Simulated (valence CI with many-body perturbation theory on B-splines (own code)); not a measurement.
# Energy levels of Fr16+

Level of theory: configuration interaction combined with many-body perturbation theory (CI+MBPT): three valence electrons over a frozen Dirac-Fock core [Xe] 4f14, a basis of 7 s, 7 p, 8 d, 6 f, 4 g, 1 h functions for each j, with the one-electron correlation potential Σ1, the two-electron term Σ2, the three-electron term Σ3, Breit, model QED; selected CI, second order for the rest, scaled by the run's own slope (own B-spline code, finite nucleus).

No measured spectrum was set against this ion. As an estimate, terms of the open shell hold to 2 to 4 % of their energy, and close levels can change places. The list stops below the first excitations out of the core. Only levels of the ground parity were solved; by the run's estimate the other parity begins above the list, which can be wrong where configurations are misplaced.

Levels 1 to 19 of 19, with energies above the lowest level, (5d3/2^3) J=3/2. "Leading %" is the weight of the configuration and term that name the level; weights of strongly mixed levels are sums over their largest components and can fall short, so below about 35 % the name and the second component can differ from the true leading terms, or belong to a minority configuration. In the jj column 3d3/2^4 stands for four electrons in 3d with j = 3/2. Lifetimes count E1, E2, E3, M1 and M2 decay at the calculated energies, and are blank where another channel may lead or the interval is too uncertain; long ones can be off by a factor of two.

```
No.  Configuration  Term     J  E (cm⁻¹)  Leading %  Lifetime      g             Leading jj
  1            5d3    4F   3/2       0.0         56            0.649         5d3/2^3 (94 %)
  2            5d3    4F   5/2     40647         87    533 μs  1.050   5d3/2^2 5d5/2 (97 %)
  3            5d3    4P   3/2     50804         41    618 μs  1.242   5d3/2^2 5d5/2 (96 %)
  4            5d3    4F   7/2     54849         46   18.6 ms  1.079   5d3/2^2 5d5/2 (90 %)
  5            5d3    2G   9/2     57296         43    7.81 s  1.069   5d3/2^2 5d5/2 (97 %)
  6            5d3    4P   1/2     57940         62   1.65 ms  1.909   5d3/2^2 5d5/2 (99 %)
  7            5d3    4P   5/2     86118         58   1.78 ms  1.378   5d3/2^2 5d5/2 (79 %)
  8            5d3    4F   7/2     96407         52    244 μs  1.079   5d3/2 5d5/2^2 (94 %)
  9            5d3    4F   9/2    102050         53    431 μs  1.141   5d3/2 5d5/2^2 (93 %)
 10            5d3    4P   3/2    109080         41    179 μs  1.146   5d3/2 5d5/2^2 (98 %)
 11            5d3    2P   1/2    112930         62    295 μs  1.425   5d3/2 5d5/2^2 (99 %)
 12            5d3    2H  11/2    116970        100    948 μs  1.090  5d3/2 5d5/2^2 (100 %)
 13            5d3    2D   5/2    118500         52    411 μs  1.186   5d3/2 5d5/2^2 (79 %)
 14            5d3    2D   5/2    126460         44    553 μs  1.107   5d3/2 5d5/2^2 (95 %)
 15            5d3    2F   7/2    130010         85    685 μs  1.108   5d3/2 5d5/2^2 (96 %)
 16            5d3    2D   3/2    152880         54    236 μs  1.035   5d3/2 5d5/2^2 (71 %)
 17            5d3    2G   9/2    156460         55    186 μs  1.141         5d5/2^3 (96 %)
 18            5d3    2D   3/2    179520         70    178 μs  0.987         5d5/2^3 (71 %)
 19            5d3    2D   5/2    193480         66    116 μs  1.160         5d5/2^3 (90 %)
```

The ionisation energy to 5d2 3F_2 of the next ion comes out as 350.07 eV (NIST: 349 ± 3 eV (theoretical)). All 19 levels together are meant to be complete up to 518680 cm⁻¹.

Timing: the run behind this needed 64 s on one thread of Arm Neoverse V1. The host was shared, so the time is rough.
